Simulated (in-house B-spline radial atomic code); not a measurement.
Ionisation energies along the 83-electron series, configuration 1s2 2s2 2p6 3s2 3p6 3d10 4s2 4p6 4d10 4f14 5s2 5p6 5d10 5f5/2(1) 6s2 6p1/2(2), as differences of self-consistent energies. Dirac energy differences include first-order Breit, QED and recoil terms. NIST's values go from ground level to ground level; the uncertainty of those that are theory runs from under 0.1 % in few-electron ions to several per cent in heavy many-electron ones. Computed with a B-spline radial code for spherical atoms: Dirac-Hartree-Fock, jj configuration that fills j = l - 1/2 first, finite nuclei.

A number in brackets counts the electrons of a j subshell.

| ion | configuration after | ionisation energy (eV) | IE/(q+1)² (eV) | -ε less Coulomb ΔSCF (eV) | Breit and QED recoil part (eV) | tabulated value (eV) | tabulated kind | computed minus tabulated (eV) |
| --- | --- | --- | --- | --- | --- | --- | --- | --- |
| Np10+ | [Xe] 4f14 5d10 6s2 6p1/2(2) | 144.83 | 1.1969 | 0.93846 | 0.13227 | 151 | tabulated theory | -6.17 |
| Pu11+ | [Xe] 4f14 5d10 6s2 6p1/2(2) | 169.21 | 1.1751 | 0.97941 | 0.13829 | 179 | tabulated theory | -9.79 |
| Am12+ | [Xe] 4f14 5d10 6s2 6p1/2(2) | 194.93 | 1.1534 | 1.0154 | 0.14324 | 206 | tabulated theory | -11.07 |
| Cm13+ | [Xe] 4f14 5d10 5f5/2(1) 6s2 6p1/2(1) | 228.44 | 1.1655 | - | -0.38083 | 235 | tabulated theory | -6.56 |

Timing: 8 timed runs behind this took 0.98 to 1.7 s of wall time each (median 1.4 s), on one thread (processor not recorded).
